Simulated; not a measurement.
Question: Charge is removed step by step from the 3d (averaged over the sub-levels emptied) level of Ra, starting from [Rn] 7s2. Level of theory: Dirac Kohn-Sham, LDA (Slater exchange, Perdew-Wang correlation), spin-unpolarised, spherical densities, finite nucleus; Fermi nuclear charge, rms radius 5.7211 fm (a radial shooting solver on a logarithmic mesh with Libxc functionals). At the starting occupation the eigenvalue is -3107.7 eV. Estimate the energy to remove one whole electron from this level, the eigenvalue at the end, and how far E(n) bends from a straight line.

Answer: Delta-SCF 3153.5 eV; final eigenvalue -3199.8 eV; the deviation from the straight line is -11.510 eV at 0.5 electron removed, the largest on the grid computed. Slater's transition state (half an electron removed) gives 3153.3 eV. Integrating minus the eigenvalue over the occupation (Janak's theorem) gives 3153.5 eV. The mean slope of the eigenvalue, de/dn, is 92.1 eV per electron.

Time and hardware: 5 timed runs behind this needed 0.22 to 0.24 s of wall time each (median 0.22 s), on one thread (processor not recorded).
